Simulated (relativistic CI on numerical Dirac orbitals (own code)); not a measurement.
**Es70+: computed level list**

Computed by Dirac-Coulomb-Breit CI, separate exchange-only KLI orbitals for each configuration, a model potential for QED, unscaled Slater integrals (own radial code, finite nucleus).

CI space (outside the closed core [Ar]): 3d10 4s, 3d10 4p, 3d10 4d, 3d10 4f, 3d10 5s, 3d10 5p, 3d10 5d, 3d10 5f, 3d10 5g, 3d9 4s2, 3d10 6s, 3d10 6p, 3d10 6d, 3d9 4s 4p, 3d10 6f, 3d10 7s, 3d9 4s 4d, 3d9 4s 4f, 3d10 8s, 3d9 4s 5s, 3d9 4s 5p, 3d9 4s 5d, 3d9 4s 5f. Double excitations out of closed p, d and f shells are left out; levels of such configurations are missing from the list, as are those of other unlisted configurations, and high levels can miss mixing partners.

The lowest level is 3d10 4s 2S_1/2, with 100 % of that term; Hund's rules for 3d10 4s give 2S with J = 1/2, in agreement.

```csv
No.,Configuration,Term,J,E (eV),%,Landé g,Lifetime (s),jj configuration (%)
1,3d10 4s,2S,1/2,0.00,100,1.986,,4s (100)
2,3d10 4p,2P°,1/2,168.05,100,0.650,9.64e-12,4p1/2 (100)
3,3d10 4p,2P°,3/2,650.78,100,1.323,1.55e-13,4p3/2 (100)
4,3d10 4d,2D,3/2,888.13,100,0.788,1.18e-13,4d3/2 (100)
5,3d10 4d,2D,5/2,983.80,100,1.190,9.03e-13,4d5/2 (100)
6,3d10 4f,2F°,5/2,1229.38,100,0.847,1.19e-12,4f5/2 (100)
7,3d10 4f,2F°,7/2,1258.92,100,1.134,2.16e-12,4f7/2 (100)
8,3d10 5s,2S,1/2,2261.99,100,1.993,1.77e-14,5s (100)
9,3d10 5p,2P°,1/2,2344.55,100,0.656,1.92e-14,5p1/2 (100)
10,3d10 5p,2P°,3/2,2574.90,100,1.327,4.70e-14,5p3/2 (100)
11,3d10 5d,2D,3/2,2689.80,100,0.793,3.71e-14,5d3/2 (100)
12,3d10 5d,2D,5/2,2736.95,100,1.194,2.69e-14,5d5/2 (100)
13,3d10 5f,2F°,5/2,2847.28,100,0.851,1.49e-14,5f5/2 (100)
14,3d10 5f,2F°,7/2,2863.67,100,1.137,1.47e-14,5f7/2 (100)
15,3d10 5g,2G,7/2,2924.64,100,0.883,8.29e-15,5g7/2 (100)
16,3d10 5g,2G,9/2,2932.06,100,1.106,8.43e-15,5g9/2 (100)
17,3d9 4s2,2D,5/2,3132.58,100,1.179,2.24e-11,3d5/2^5 (100)
18,3d9 4s 4p,4D°,5/2,3277.67,29,1.248,6.84e-11,3d5/2^5 4s 4p1/2 (100)
19,3d9 4s 4p,2F°,7/2,3290.35,42,1.222,1.92e-11,3d5/2^5 4s 4p1/2 (100)
20,3d9 4s 4p,2F°,5/2,3291.54,38,1.131,1.16e-11,3d5/2^5 4s 4p1/2 (100)
21,3d9 4s 4p,2P°,3/2,3292.72,38,1.124,8.48e-12,3d5/2^5 4s 4p1/2 (100)
22,3d9 4s2,2D,3/2,3398.54,100,0.776,1.92e-11,3d3/2^3 3d5/2^6 (100)
23,3d10 6s,2S,1/2,3399.69,100,1.996,2.03e-14,6s (100)
24,3d10 6p,2P°,1/2,3445.84,100,0.660,2.12e-14,6p1/2 (100)
25,3d9 4s 4p,4F°,3/2,3544.05,63,0.621,1.48e-13,3d3/2^3 3d5/2^6 4s 4p1/2 (100)
26,3d9 4s 4p,2F°,5/2,3556.60,40,0.997,1.06e-11,3d3/2^3 3d5/2^6 4s 4p1/2 (100)
27,3d9 4s 4p,2P°,3/2,3559.83,29,1.081,2.92e-14,3d3/2^3 3d5/2^6 4s 4p1/2 (100)
28,3d9 4s 4p,4D°,1/2,3561.03,53,0.412,2.44e-14,3d3/2^3 3d5/2^6 4s 4p1/2 (100)
29,3d10 6p,2P°,3/2,3573.58,100,1.329,4.62e-14,6p3/2 (100)
30,3d10 6d,2D,3/2,3637.74,100,0.795,3.64e-14,6d3/2 (100)
31,3d10 6d,2D,5/2,3664.47,100,1.196,2.76e-14,6d5/2 (100)
32,3d10 6f,2F°,5/2,3724.62,100,0.853,1.72e-14,6f5/2 (100)
33,3d10 6f,2F°,7/2,3734.33,100,1.139,1.74e-14,6f7/2 (100)
34,3d9 4s 4p,4F°,9/2,3761.33,100,1.316,1.70e-09,3d5/2^5 4s 4p3/2 (100)
35,3d9 4s 4p,2D°,5/2,3767.75,42,1.307,6.15e-12,3d5/2^5 4s 4p3/2 (100)
36,3d9 4s 4p,2D°,3/2,3768.22,35,1.222,4.81e-14,3d5/2^5 4s 4p3/2 (100)
37,3d9 4s 4p,4D°,7/2,3768.93,58,1.301,2.02e-11,3d5/2^5 4s 4p3/2 (100)
38,3d9 4s 4p,2P°,1/2,3769.83,81,0.785,2.07e-14,3d5/2^5 4s 4p3/2 (100)
39,3d9 4s 4p,2F°,7/2,3791.77,73,1.174,1.05e-13,3d5/2^5 4s 4p3/2 (100)
40,3d9 4s 4p,2P°,3/2,3793.17,68,1.197,2.67e-14,3d5/2^5 4s 4p3/2 (100)
41,3d9 4s 4p,2D°,5/2,3796.57,66,1.151,1.04e-13,3d5/2^5 4s 4p3/2 (100)
42,3d9 4s 4d,4P,3/2,4003.89,46,1.680,1.17e-13,3d5/2^5 4s 4d3/2 (99)
43,3d9 4s 4d,2G,7/2,4009.52,49,0.962,1.14e-13,3d5/2^5 4s 4d3/2 (100)
44,3d9 4s 4d,4D,5/2,4011.79,42,1.254,1.14e-13,3d5/2^5 4s 4d3/2 (100)
45,3d9 4s 4d,2P,1/2,4012.70,35,1.331,1.19e-13,3d5/2^5 4s 4d3/2 (100)
46,3d9 4s 4d,2G,9/2,4013.20,47,1.142,1.19e-13,3d5/2^5 4s 4d3/2 (99)
47,3d9 4s 4d,2D,3/2,4018.07,40,0.991,1.16e-13,3d5/2^5 4s 4d3/2 (99)
48,3d9 4s 4d,4F,7/2,4019.38,32,1.169,1.17e-13,3d5/2^5 4s 4d3/2 (99)
49,3d9 4s 4d,2F,5/2,4020.53,46,1.012,1.16e-13,3d5/2^5 4s 4d3/2 (99)
50,3d9 4s 4p,4P°,1/2,4026.16,82,2.229,5.79e-13,3d3/2^3 3d5/2^6 4s 4p3/2 (100)
51,3d9 4s 4p,4D°,3/2,4031.34,42,1.344,2.27e-13,3d3/2^3 3d5/2^6 4s 4p3/2 (100)
52,3d9 4s 4p,2F°,7/2,4031.52,54,1.182,2.34e-11,3d3/2^3 3d5/2^6 4s 4p3/2 (100)
53,3d9 4s 4p,4D°,5/2,4034.31,40,1.208,1.11e-11,3d3/2^3 3d5/2^6 4s 4p3/2 (100)
54,3d10 7s,2S,1/2,4052.27,100,1.998,2.97e-14,7s (100)
55,3d9 4s 4p,2P°,1/2,4056.37,73,0.478,6.85e-14,3d3/2^3 3d5/2^6 4s 4p3/2 (100)
56,3d9 4s 4p,2F°,5/2,4058.56,68,0.937,1.05e-13,3d3/2^3 3d5/2^6 4s 4p3/2 (100)
57,3d9 4s 4p,2D°,3/2,4061.79,64,0.861,9.48e-14,3d3/2^3 3d5/2^6 4s 4p3/2 (100)
58,3d9 4s 4d,4G,11/2,4100.74,100,1.257,8.67e-13,3d5/2^5 4s 4d5/2 (100)
59,3d9 4s 4d,2P,3/2,4103.33,54,1.393,8.48e-13,3d5/2^5 4s 4d5/2 (99)
60,3d9 4s 4d,2P,1/2,4106.97,55,0.954,9.31e-13,3d5/2^5 4s 4d5/2 (100)
61,3d9 4s 4d,4D,7/2,4109.07,57,1.282,8.37e-13,3d5/2^5 4s 4d5/2 (100)
62,3d9 4s 4d,4F,9/2,4109.94,66,1.245,8.27e-13,3d5/2^5 4s 4d5/2 (100)
63,3d9 4s 4d,2D,5/2,4111.20,46,1.277,7.03e-13,3d5/2^5 4s 4d5/2 (100)
64,3d9 4s 4d,2G,9/2,4115.71,69,1.136,9.16e-13,3d5/2^5 4s 4d5/2 (99)
65,3d9 4s 4d,2P,3/2,4120.24,44,1.054,7.51e-13,3d5/2^5 4s 4d5/2 (99)
66,3d9 4s 4d,2D,5/2,4120.76,55,1.123,8.56e-13,3d5/2^5 4s 4d5/2 (99)
67,3d9 4s 4d,2F,7/2,4123.40,65,1.104,8.81e-13,3d5/2^5 4s 4d5/2 (99)
68,3d9 4s 4d,4P,1/2,4155.37,44,1.951,5.12e-13,3d5/2^5 4s 4d5/2 (91)
69,3d9 4s 4d,4G,5/2,4272.91,82,0.609,1.15e-13,3d3/2^3 3d5/2^6 4s 4d3/2 (100)
70,3d9 4s 4d,4D,1/2,4275.63,57,0.359,1.18e-13,3d3/2^3 3d5/2^6 4s 4d3/2 (100)
```

Energies count from the lowest computed level; ° marks odd parity; lifetimes are radiative, by E1, M1, E2, M2, E3 decay to levels of this space only. Filled j subshells are mostly left out of the jj labels.

The mean weight of the leading LS term, summed over parents, in these 70 levels is 72 %, and that of the leading jj configuration (from the same eigenvectors) 100 %, so jj coupling describes them better and the LS labels are nominal.

At this charge energies of transitions that change n are usually good to better than 1 %, and those within a shell (Δn = 0) to a few per cent.

LS names give the leading component of a level, which can be under half, so a name can repeat, a term be missing and a line seem to break the LS rules.

Cost: the calculation behind this took 1.9 s on one thread of Intel Xeon Platinum 8223CL (Skylake/Cascade Lake). The host was shared with other jobs.
